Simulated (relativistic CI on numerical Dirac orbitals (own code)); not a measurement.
## Line list: Forbidden lines, Fl CV

Method of calculation: Dirac-Coulomb-Breit CI, separate exchange-only KLI orbitals for each configuration, model QED (radiative potential, 1s self-energy scaled to tabulated hydrogen-like ionisation energies up to Z = 110 and extrapolated), unscaled Slater integrals (own radial code, finite nucleus).

Configurations in the expansion (outside the closed core 1s2): 2s2 2p6, 2s2 2p5 3s, 2s2 2p5 3p, 2s2 2p5 3d, 2s 2p6 3s, 2s2 2p5 4s, 2s2 2p5 4p, 2s2 2p4 3s2, 2s 2p6 3p, 2s2 2p5 4d, 2s2 2p5 4f, 2s 2p6 3d, 2s2 2p4 3s 3p, 2s2 2p4 3s 3d, 2s2 2p4 3p2, 2s2 2p4 3p 3d. Levels of other configurations are missing.

```csv
λ vac (nm),Lower,Upper,Type,A (s⁻¹),log gf
0.03396,2s2 2p6 1S_0 [1],2s 2p6 3d 1D_2 [61],E2,2.76e+14,-1.62
0.03457,2s2 2p6 1S_0 [1],2s 2p6 3d 3D_2 [58],E2,1.71e+14,-1.82
0.03575,2s2 2p6 1S_0 [1],2s2 2p5 3p 3P_1 [51],M1,5.84e+12,-3.47
0.03576,2s2 2p6 1S_0 [1],2s2 2p5 3p 3D_2 [50],E2,1.69e+13,-2.79
0.04001,2s2 2p6 1S_0 [1],2s2 2p5 4f 1D_2 [41],E2,1.19e+14,-1.85
0.04072,2s2 2p6 1S_0 [1],2s2 2p5 4p 3P_2 [24],E2,5.98e+12,-3.13
0.05273,2s2 2p5 3p 3P_1 [5],2s2 2p4 3p 3d 3D°_3 [129],M2,3.55e+12,-2.98
0.05273,2s2 2p5 3p 3D_2 [4],2s2 2p4 3p 3d 3F°_4 [128],M2,8.31e+11,-3.51
0.05302,2s2 2p6 1S_0 [1],2s2 2p5 3d 1D°_2 [15],M2,4.79e+12,-3.00
0.05458,2s2 2p5 3s 3P°_2 [2],2s2 2p4 3s 3p 3P°_2 [82],E2,1.97e+13,-2.36
0.05486,2s2 2p5 3p 3P_1 [5],2s2 2p4 3p2 5D_3 [91],E2,6.91e+12,-2.66
0.05512,2s2 2p6 1S_0 [1],2s2 2p5 3p 3P_2 [8],E2,1.40e+13,-2.50
0.06431,2s2 2p5 3p 3D_2 [4],2s2 2p4 3p2 3P_0 [71],E2,2.75e+13,-2.77
0.06465,2s2 2p5 3d 3F°_3 [11],2s2 2p4 3p 3d 3D°_3 [111],E2,9.77e+12,-2.37
0.06471,2s2 2p5 3d 3F°_4 [14],2s2 2p4 3p 3d 3G°_5 [130],E2,1.21e+13,-2.08
0.06471,2s2 2p5 3d 3F°_4 [14],2s2 2p4 3p 3d 3D°_3 [129],E2,6.47e+12,-2.55
0.06472,2s2 2p5 3d 3F°_4 [14],2s2 2p4 3p 3d 3F°_4 [128],E2,1.05e+13,-2.23
0.06473,2s2 2p5 3p 3D_2 [4],2s2 2p4 3p2 3P_2 [70],M1,2.79e+12,-3.06
0.06473,2s2 2p5 3p 3D_2 [4],2s2 2p4 3p2 3P_2 [70],E2,1.87e+13,-2.23
0.06474,2s2 2p5 3p 3P_1 [5],2s2 2p4 3p2 3P_2 [70],M1,2.79e+12,-3.06
0.06474,2s2 2p5 3p 3P_1 [5],2s2 2p4 3p2 3P_2 [70],E2,8.00e+12,-2.60
0.06475,2s2 2p5 3p 3D_3 [6],2s2 2p4 3p2 5D_3 [91],E2,9.48e+12,-2.38
0.06475,2s2 2p5 3d 1D°_2 [15],2s2 2p4 3p 3d 3F°_4 [131],E2,7.31e+12,-2.38
0.06477,2s2 2p5 3d 1D°_2 [15],2s2 2p4 3p 3d 3D°_3 [129],M1,2.73e+12,-2.92
0.06478,2s2 2p5 3d 1D°_2 [15],2s2 2p4 3p 3d 3F°_4 [128],E2,1.81e+12,-2.99
0.06479,2s2 2p5 3s 3P°_2 [2],2s2 2p4 3s 3p 3D°_3 [65],E2,1.61e+13,-2.15
0.06482,2s2 2p5 3d 3D°_3 [16],2s2 2p4 3p 3d 3G°_5 [130],E2,6.55e+12,-2.34
0.06484,2s2 2p5 3d 3D°_3 [16],2s2 2p4 3p 3d 3F°_4 [128],M1,2.04e+12,-2.94
0.06484,2s2 2p5 3p 3D_3 [6],2s2 2p4 3p2 3F_4 [86],E2,7.28e+12,-2.38
0.06491,2s2 2p5 3d 3F°_3 [11],2s2 2p4 3p 3d 3G°_4 [106],E2,1.34e+13,-2.12
0.06499,2s2 2p5 3d 3D°_2 [13],2s2 2p4 3p 3d 3G°_4 [106],E2,5.31e+12,-2.52
0.06520,2s2 2p6 1S_0 [1],2s2 2p5 3p 3P_1 [5],M1,3.70e+12,-3.15
0.06521,2s2 2p6 1S_0 [1],2s2 2p5 3p 3D_2 [4],E2,1.05e+13,-2.47
0.10077,2s2 2p5 3p 3P_1 [5],2s2 2p5 3p 3P_0 [45],M1,1.30e+13,-2.70
0.10140,2s2 2p5 3d 3F°_4 [14],2s2 2p5 3d 3F°_3 [56],M1,8.58e+12,-2.03
0.10154,2s2 2p5 3d 3F°_3 [11],2s2 2p5 3d 3F°_2 [52],M1,9.32e+12,-2.14
0.10155,2s2 2p5 3p 1P_1 [7],2s2 2p5 3p 3P_1 [51],M1,5.55e+12,-2.59
0.10156,2s2 2p5 3p 3D_3 [6],2s2 2p5 3p 3D_2 [50],M1,9.30e+12,-2.14
0.10163,2s2 2p5 3s 3P°_2 [2],2s2 2p5 3s 3P°_1 [39],M1,1.10e+13,-2.29
0.10167,2s2 2p5 3d 3D°_3 [16],2s2 2p5 3d 3F°_3 [56],M1,3.69e+12,-2.40
0.10172,2s2 2p5 3d 3D°_2 [13],2s2 2p5 3d 3F°_2 [52],M1,3.31e+12,-2.59
0.10175,2s2 2p5 3p 3P_2 [8],2s2 2p5 3p 3P_1 [51],M1,5.52e+12,-2.59
0.10179,2s2 2p5 3s 1P°_1 [3],2s2 2p5 3s 3P°_0 [38],M1,1.32e+13,-2.69
0.10187,2s2 2p5 3p 3D_2 [4],2s2 2p5 3p 3D_1 [44],M1,1.10e+13,-2.29
0.10190,2s2 2p5 3p 3P_1 [5],2s2 2p5 3p 3D_1 [44],M1,2.19e+12,-2.99
```

Terms are leading LS components. Brackets give the number of a level in order of energy, since labels repeat. The list gives strong lines, with weight on those to low levels, among the lowest 149 of 387 levels, so that lines to higher ones, which can be the strongest, are missing. Levels whose partners in the same complex of configurations lie outside the list can be far off, and so can their lines. Rates are taken at the computed energies, electric ones in the length gauge.

At this charge energies of transitions that change n are usually good to better than 1 %, and those within a shell (Δn = 0) to a few per cent.

LS names give the leading component of a level, which can be under half, so a name can repeat, a term be missing and a line seem to break the LS rules.

The calculation behind this took 0.68 s of wall time on one thread (processor not recorded).
